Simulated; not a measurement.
Correlation energies from several functionals, in hartree. Species: Ra [Rn] 7s2; Fr+ [Rn]; Mo [Kr] 4d5 5s1; Rb4+ [Ar] 3d10 4s2 4p3. All-electron calculation, non-relativistic Kohn-Sham, r2SCAN, spin-polarised, spherical densities, point nucleus; meta-GGA in the generalised Kohn-Sham scheme. Program: a radial shooting solver on a logarithmic mesh with Libxc functionals. Every spin shell is full or empty, so the densities are truly spherical. Functionals are evaluated on that one density, not self-consistently.

\begin{tabular}{lrrrr}
functional & Ra & Fr+ & Mo & Rb4+ \\ \hline
PW92 & -9.1811 & -9.0605 & -3.8160 & -3.1308 \\
Wigner & -4.7324 & -4.6570 & -2.0735 & -1.7029 \\
Chachiyo & -9.0838 & -8.9640 & -3.7600 & -3.0854 \\
PBE & -5.4283 & -5.3635 & -2.0834 & -1.6477 \\
PBEsol & -6.0712 & -5.9951 & -2.3706 & -1.8868 \\
LYP & -4.7539 & -4.6944 & -1.9999 & -1.6386 \\
PW91 & -5.8205 & -5.7503 & -2.2572 & -1.7972 \\
AM05 & -8.6609 & -8.5490 & -3.5438 & -2.8975 \\
OP (B88) & -4.6591 & -4.6085 & -1.9306 & -1.5783 \\
TPSS & -5.4267 & -5.3611 & -2.0800 & -1.6511 \\
SCAN & -5.4623 & -5.3786 & -2.0859 & -1.6498 \\
Tao-Mo & -5.3088 & -5.2448 & -2.0002 & -1.5771 \\
\end{tabular}

Run times: 4 timed runs behind this needed 0.18 to 0.32 s of wall time each, on one thread (processor not recorded).
